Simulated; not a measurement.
Problem. All-electron calculation, scalar-relativistic Kohn-Sham, LDA (Slater exchange, Perdew-Wang correlation), spin-polarised, spherical densities, finite nucleus; open shells are filled with parallel spins first (spin-orbit coupling, left out, can overturn this in heavy ions); Fermi nuclear charge, rms radius of each element as measured or else 0.836 A^(1/3) + 0.57 fm. Program: a radial shooting solver on a logarithmic mesh with Libxc functionals. Response by self-consistent Sternheimer equations with the Hartree and adiabatic LDA kernel, the relativistic mass of each level held fixed and spin-orbit coupling left out. For heavy and open-shell atoms this level of theory can miss by tens of per cent. Rank Hs2+, Hs, Hs4+, Hs3+, Hs6+, Hs+, Hs5+ (NIST ground configurations) by static dipole polarisability, largest first.

Solution. Hs 45.79, Hs+ 27.98, Hs2+ 17.74, Hs3+ 12.90, Hs4+ 7.178, Hs5+ 5.167, Hs6+ 3.798 bohr^3.

Time and hardware: 7 timed runs behind this needed 2.4 to 2.9 s of wall time each (median 2.6 s), on one thread (processor not recorded).
